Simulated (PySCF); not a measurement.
An unknown gives this computed stick spectrum. Method used: PySCF, TDDFT PBE0/def2-SVPD, vertical, gas phase, core orbitals frozen in the response. Geometries: PBE0-D3(BJ)/def2-SVP, one conformer each. Relativistic effects are left out although some hold elements past zinc.

| state | E (eV) | λ (nm) | f |
| --- | --- | --- | --- |
| S1 | 6.18 | 200.5 | 0.060 |
| S2 | 6.56 | 188.9 | 0.031 |
| S3 | 6.90 | 179.6 | 0.183 |
| S4 | 7.56 | 164.1 | 0.0068 |
| S5 | 7.75 | 159.9 | 0.084 |
| S6 | 7.99 | 155.2 | 0.0016 |
| S7 | 8.06 | 153.9 | 0.0069 |
| S8 | 8.13 | 152.6 | 0.0056 |
| S9 | 8.28 | 149.7 | 0.060 |
| S10 | 8.31 | 149.1 | 0.0032 |

Triplets computed (Tamm–Dancoff): 5.15, 5.52, 6.38, 6.95 eV.

**Question.** Which structure fits?
A. `FCC(C)(C)[AsH2]`
B. `F[C@@H](C[Se]C=C)C`
C. `[BH3-][AsH2+][C@@H](C)CF`

**Answer.** A. Its S1 lies at 6.18 eV; the nearest of the others has S1 at 7.11 eV. S1 is HOMO→LUMO (96%). Löwdin shares by element: HOMO arsenic 61%, carbon 20% or more, hydrogen 6% or more; LUMO arsenic 39%, hydrogen 18% or more, carbon 7% or more (atoms not listed hold the other 36%). At the same level the other candidates give, for their lowest levels:
- `[BH3-][AsH2+][C@@H](C)CF`: 7.11 eV (f 0.008); 7.28 eV (f 0.004); 7.31 eV (f 0.026); 7.62 eV (f 0.005); 7.68 eV (f 0.022); T1 6.60 eV; HOMO -8.27, LUMO -0.06 eV
- `C=C[Se]C[C@@H](C)F`: 4.69 eV (f 0.029); 5.24 eV (f 0.129); 5.78 eV (f 0.014); 5.92 eV (f 0.010); 6.38 eV (f 0.016); HOMO -6.29, LUMO -0.37 eV

Shape of the structure used: `[CH3:1][C:2]([CH3:3])([AsH2:4])[CH2:5][F:6]`: C1–C2–C5–F6 61°, H–As4–C2–C1 44°, H–As4–C2–C1 -48°.

Run times: 3 timed runs behind this (TDDFT PBE0/def2-SVPD; inputs of 16 to 17 atoms) took 65 s to 5 min of wall time each, on one thread (processor not recorded).
